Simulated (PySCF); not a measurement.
# NMR parameters of Zr(OH)2(OMe)2

Zr(OH)2(OMe)2, C2H8O4Zr, point group C1.

Bonds: Zr1-O2 1.930 Å, Zr1-O4 1.930 Å, Zr1-O6 1.928 Å, Zr1-O11 1.929 Å, O6-C7 1.379 Å, O11-C12 1.379 Å. O2 carries H3; O4 carries H5; C7 carries H8, H9, H10; C12 carries H13, H14, H15.

GIAO calculations in PySCF 2.14.0 with density-fitted response routines on the PBE0-D3(BJ)/def2-SVP structure: isolated species, scalar relativity only through the core potential, equivalent atoms averaged; basis pcSseg-1 (def2-TZVP on Zr).

**Question.** Give the isotropic shieldings (ppm) with KT2, PBE0.

**Answer.** 
```csv
atoms,environment,KT2,PBE0
O6/O11,"oxygen bonded to C, Zr",143.1,163.0
O2/O4,"oxygen bonded to Zr, H",152.3,166.7
C7/C12,"carbon bonded to O, 3 H",119.6,123.1
H8/H9/H10/H13/H14/H15,hydrogen on a carbon bonded to O,27.00,27.28
H3/H5,hydrogen on an oxygen bonded to Zr,28.96,29.40
HOMO–LUMO gap (eV),–,5.63,7.74
```

**Question.** And the chemical shifts, against references computed in the same way?

**Answer.** 
```
                atoms  nucleus, reference    KT2   PBE0
               O6/O11            17O, H2O  187.6  171.6
                O2/O4            17O, H2O  178.4  167.8
               C7/C12            13C, TMS   63.7   61.3
H8/H9/H10/H13/H14/H15             1H, TMS   4.18   3.98
                H3/H5             1H, TMS   2.22   1.87
```

**Question.** Which part of the shielding of O6/O11 depends on the functional?

**Answer.** Diamagnetic: KT2 403, PBE0 404 ppm; paramagnetic: KT2 -260, PBE0 -241 ppm. The diamagnetic part, set mainly by inner electrons, hardly moves; the paramagnetic part goes with low-lying magnetically allowed excitations and carries the spread.

Zr is described by an effective core potential, so it has no shielding of its own here; spin–orbit effects on the atoms bonded to it, which can be large, are absent, and the values of these neighbours are rough. Experimental scales use liquid or dissolved standards, which lie at an offset from isolated H2O (liquid H2O: subtract about 36 ppm).

Wall time of the runs with 15 atoms in the input: PBE0/pcSseg-1 Zr:def2-TZVP NMR shielding, 80 s; KT2/pcSseg-1 Zr:def2-TZVP NMR shielding, 80 s. They ran on one thread of AMD EPYC. Each time covers all that its run computed. The hosts were shared, so the times are rough.
